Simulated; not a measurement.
Input (CCSD(T)/aug-cc-pVDZ):

Input:
```yaml
crystal:
  periodic: [false, false, false]
  atoms:
    - {symbol: B, position_ang: [0.00000000, 0.00000000, 0.00000000]}
    - {symbol: H, position_ang: [0.00000000, 0.00000000, 1.17438077]}
    - {symbol: H, position_ang: [-0.00000000, -0.00000000, -1.17438077]}
basis:
  gaussian:
    orbitals: aug-cc-pVDZ
total_charge: 1
magnetization: {spin_polarized: false}
correlation: {method: ccsd_t, electrons: outside_noble_gas}
output: {forces: true}
```

Output:

```
WARN dft: RAYON_NUM_THREADS=1 ignored (pool sized by the plan → 1); use --threads N
Functional definition: HF
integrals: 0.01 GiB planned
400 factors; integrals over basis functions are off by at most 2.0e-4 eV
mean field: 0.06 GiB planned
mean field evaluation 1: about -692.8506 eV, gradient 7.7e0 eV
mean field evaluation 2: about -692.8494 eV, gradient 7.7e0 eV
mean field evaluation 4: about -693.1468 eV, gradient 1.2e-1 eV
mean field evaluation 8: about -693.1469 eV, gradient 5.3e-5 eV
mean field -693.14690165 eV, -25.4726788039 hartree, gradient 6.6e-7 eV, S^2 0.000000; 0 other end points of the search recorded, 0 dependent functions left out
1 core orbitals not correlated
reference -693.14690165 eV, -25.4726788039 hartree; 2, 2 occupied and 38, 38 virtual orbitals, 400 factors
densities: 0.07 GiB planned
second order -1.54370778 eV of doubles, -0.00000000 eV of singles
coupled cluster: 0.07 GiB planned
cycle   1  -1.89239100 eV  change   -3.5e-1 eV  update   4.0e-2
cycle   2  -2.03107751 eV  change   -1.4e-1 eV  update   1.4e-2
cycle   3  -2.03246361 eV  change   -1.4e-3 eV  update   2.6e-3
cycle   4  -2.03279721 eV  change   -3.3e-4 eV  update   7.1e-4
cycle   5  -2.03275517 eV  change    4.2e-5 eV  update   2.2e-4
cycle   6  -2.03275632 eV  change   -1.1e-6 eV  update   4.4e-5
cycle   7  -2.03277429 eV  change   -1.8e-5 eV  update   1.0e-5
cycle   8  -2.03277257 eV  change    1.7e-6 eV  update   2.7e-6
perturbative correction -0.01866487 eV, -0.0006859215 hartree
the calculation of the forces begins
mean field evaluation 16: about -693.1481 eV, gradient 3.8e-2 eV
Total energy: -695.19833910 eV, -25.5480677395 hartree
Atom 0 at     0.000000     0.000000     0.000000 Å, force    -0.000000    -0.000000     0.000000 eV/Å
Atom 1 at     0.000000     0.000000     1.174381 Å, force    -0.000000    -0.000000     0.374543 eV/Å
Atom 2 at    -0.000000    -0.000000    -1.174381 Å, force    -0.000000     0.000000    -0.374543 eV/Å
Dipole moment:     0.000000    -0.000000     0.000000 e Å
```
